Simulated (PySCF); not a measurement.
Electronic structure of Bh⁹¹⁺ (bohrium, charge +91) at the UHF level

Configuration: [Ne] 3s2 3p4, high-spin 3P determinant. Computed with PySCF 2.14 in an uncontracted even-tempered set (16 s from 36 bohr⁻², ratio 2.5; 13 p from 47 bohr⁻², ratio 2.5; 4 d from 180 bohr⁻², ratio 2.7; 4 f from 280 bohr⁻², ratio 2.7), with the spin-free X2C one-electron Hamiltonian (Gaussian nucleus).

```
Total energy                                                  : -29600.600848 hartree
One-electron energy                                           : -31499.6277 hartree
Hartree (Coulomb) energy                                      : 2198.8827 hartree
Exchange energy                                               : -299.8558 hartree
⟨S²⟩                                                          : 2.0001
⟨L²⟩                                                          : 2.000
Sum of ⟨r⟩                                                    : 1.037 bohr
Sum of ⟨r²⟩                                                   : 0.1074 bohr²
Traceless quadrupole moment −½Σ⟨3z² − r²⟩ along its main axis : -0.00613 e·bohr²
```

```tsv
shell	electrons	mean orbital energy (hartree)	spread (hartree)	rms radius, mean of both spins (bohr)
1s α	1	-6595.84567	0	0.0118
1s β	1	-6594.89108	0	0.0118
2s α	1	-1583.74168	0	0.0478
2s β	1	-1583.12071	0	0.0478
2p α	3	-1316.61661	0.66000	0.0472
2p β	3	-1315.41168	0.67391	0.0472
3s α	1	-626.63336	0	0.118
3s β	1	-623.23738	0	0.118
3p α	3	-549.88517	0.93513	0.124
3p β	1	-548.36375	0	0.124
```

Spin-orbit coupling is strong in this species (close to jj coupling), so the high-spin LS determinant is a model state, not a physical level.

Densities and radii are taken from the X2C orbitals without a picture-change correction, which distorts them close to the nucleus.

Spin-orbit constants ζ (cm⁻¹) from the X2C one-electron operator on these orbitals: bare nucleus, nucleus screened by l(l+1)(2l+1)/3 electrons, and screened by the Breit-Pauli mean field of the electrons.

```tsv
shell	bare	screened nucleus	mean field
2p	37790000	37080000	36960000
3p	10450000	10250000	10230000
```

To first order the Landé constant is A = -5117000 cm⁻¹, so the lowest level has J = 2 and lies 634 eV below the centre of the term. This holds in LS coupling only, and this species is close to jj coupling.
